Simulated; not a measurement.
Reactions of F$_{3}$H$_{3}$MoO$_{3}$, SMILES `[OH][Mo]([OH])([OH])([F])([F])[F]`.

Computed with an electronic-structure code on PBE0-D4/def2-TZVP structures; ΔE is electronic, products minus reactants. CBS: MP2 limit from def2 TZ/QZ plus the TZ coupled-cluster correction, frozen cores. This one scheme is used for every species. Functionals use def2-TZVPP. B3LYP here is the variant with VWN-RPA as its local correlation; programs differ in this. Elements past krypton have def2 core potentials. For Ge, Mo outer-core shells are correlated without core-valence functions, which leaves a few kJ/mol of doubt a bond. Scalar relativity is left out up to krypton. Each species was taken in one conformer, which may not be the lowest.

| reaction | CCSD(T)/CBS(def2) (kcal/mol) |
| --- | --- |
| `[OH][Mo]([OH])([OH])([F])([F])[F]` + H–F → `[OH][Mo]([OH])([F])([F])([F])[F]` + H₂O | -1.3 |
| `[OH][Mo]([OH])([OH])([F])([F])[F]` + `OC(Cl)Cl` → `[OH][Mo]([OH])([F])([F])([F])[Cl]` + `OC(O)Cl` | 0.3 |
| `[OH][Mo]([OH])([OH])([F])([F])[F]` + HCl → `[OH][Mo]([OH])([F])([F])([F])[Cl]` + H₂O | ? |
| `[OH][Mo]([OH])([OH])([F])([F])[F]` + `C#CCCl` → `[OH][Mo]([OH])([F])([F])([F])[Cl]` + `C#CCO` | 7.9 |
| `[OH][Mo]([OH])([OH])([F])([F])[F]` + `O[SiH](F)[NH][GeH3]` → `[OH][Mo]([OH])([F])([F])([F])[F]` + `O[SiH](O)[NH][GeH3]` | 9.4 |

Problem. Fill in the missing values. (An estimate is asked.)

Solution. Computed: `[OH][Mo]([OH])([OH])([F])([F])[F]` + HCl → `[OH][Mo]([OH])([F])([F])([F])[Cl]` + H₂O: +2.3 kcal/mol.

Largest T1 diagnostic: 0.025, for `[OH][Mo]([OH])([F])([F])([F])[Cl]`, so its coupled-cluster energy is less sure.

Wall times of runs on species here (2 to 12 atoms): PBE0-D4/def2-TZVPP single point (12 runs), 0.15 to 11 s each on 2 to 4 threads, plus one NVIDIA H100 GPU for 4 of the runs; PBE0-D4/def2-TZVP vibrational analysis (9 runs), 0.8 s to 2 min each on 2 to 4 threads, plus one NVIDIA H100 GPU for 2 of the runs. They ran on various AMD EPYC, Arm Neoverse and Intel Xeon processors (where recorded). Some hosts and some GPUs were shared with other jobs. The program was a development build.
